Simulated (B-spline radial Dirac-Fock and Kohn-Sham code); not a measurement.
**X-ray emission lines of Sg³⁰⁺**

System: seaborgium as Sg³⁰⁺, 1s2 2s2 2p6 3s2 3p6 3d10 4s2 4p6 4d10 4f14 5s2 5p6 5d8 (predicted ground configuration).

Model: ΔSCF Dirac-Fock with Breit, self-energy and vacuum polarisation, finite nucleus, configuration average. Program: a radial atomic solver. A line energy is the difference of two single-hole energies; the list is a selection of electric-dipole transitions between resolved j subshells. Electron correlation is not included.

```
 line  energy (keV)  wavelength (Å)
 Kβ2'       163.081        0.076026
Kβ2''       162.543        0.076278
  Kβ1       158.381        0.078282
  Kβ3       156.486        0.079230
  Kα1       140.818        0.088046
  Kα2       132.949        0.093257
  Lγ4        32.566         0.38071
  Lγ3        31.164         0.39785
  Lγ2        30.626         0.40483
  Lγ5        29.368         0.42217
  Lβ3        26.465         0.46849
  Lβ4        24.570         0.50462
  Lβ7        23.399         0.52987
   Lη        23.061         0.53763
  Lβ6        21.500         0.57667
   Lℓ        15.193         0.81608
```

Values without a named source are computed, but for edge energies of neutral atoms, which are taken from tables.
